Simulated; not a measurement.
Geometry optimisation, RKS r2SCAN-D4/STO-3G.

input.yaml

```yaml
crystal:
  periodic: [false, false, false]
  atoms:
    - { symbol: B, position_ang: [-1.605, -0.7866, 0.6549] }
    - { symbol: B, position_ang: [-0.1155, -0.3687, 0.1572] }
    - { symbol: C, position_ang: [1.1071, -0.9525, 0.93] }
    - { symbol: F, position_ang: [1.1955, -0.493, 2.2468] }
    - { symbol: Si, position_ang: [0.1476, 0.7753, -1.4069] }
    - { symbol: O, position_ang: [-0.5806, 2.3261, -1.0996] }
    - { symbol: H, position_ang: [-1.7979, -1.441, 1.5816] }
    - { symbol: H, position_ang: [-2.5436, -0.2907, 0.0496] }
    - { symbol: H, position_ang: [2.0886, -0.6119, 0.5034] }
    - { symbol: H, position_ang: [1.0968, -2.0614, 0.9594] }
    - { symbol: H, position_ang: [1.5732, 0.9614, -1.6212] }
    - { symbol: H, position_ang: [-0.4631, 0.1672, -2.5465] }
    - { symbol: H, position_ang: [-0.0828, 2.741, -0.3937] }
basis:
  gaussian: { orbitals: STO-3G }
hamiltonian:
  xc: r2scan
  dispersion: d4
relax:
  f_tol: 0.02
  max_steps: 40
scf:
  lower_state_search: "off"
output:
  orbitals: {}
```

Run as:

```bash
$ dft run input.yaml --threads 1 --pin off --max-ram 2048MiB --backend cpu --events-out ev --progress --plain --runs-dir out
```

Problem. Where does it end, and by what steps?

Solution. The run ended unconverged. Limits of this set-up: minimal basis. After 39 steps the energy has fallen by 1.565 eV; H13 moved furthest, 2.36 Å.

```csv
step,energy less start (eV),largest force component (eV/Å),accepted
0,0.0000,3.187,yes
2,-0.5443,0.627,yes
4,-0.6876,0.910,yes
6,-1.0308,1.332,yes
8,-1.3180,0.453,yes
10,-1.4030,1.003,yes
12,-1.4366,0.662,no
14,-1.5075,0.124,yes
16,-1.5132,0.068,yes
18,-1.5150,0.035,yes
20,-1.5179,0.135,yes
22,-1.5237,0.182,yes
24,-1.5246,0.103,yes
26,-1.5301,0.261,yes
28,-1.5392,0.283,yes
30,-1.5471,0.176,yes
32,-1.5542,0.128,yes
34,-1.5602,0.203,yes
36,-1.5636,0.040,yes
38,-1.5650,0.048,yes
39,-1.5653,0.057,yes
```

```xyz
13
Properties=species:S:1:pos:R:3
B -1.588 -1.258 0.452
B -0.277 -0.366 0.319
C 0.948 -0.195 1.323
F 0.928 -0.970 2.503
Si -0.174 0.710 -1.357
O 0.939 2.028 -1.277
H -1.662 -2.339 -0.007
H -2.575 -0.832 0.930
H 1.003 0.897 1.590
H 1.903 -0.393 0.765
H 0.180 -0.214 -2.431
H -1.439 1.332 -1.692
H 1.835 1.566 -1.103
```

Time of the run: 2.8 min on 1 thread of Arm Neoverse V2, with other jobs on the host, peak memory 0.18 GiB.
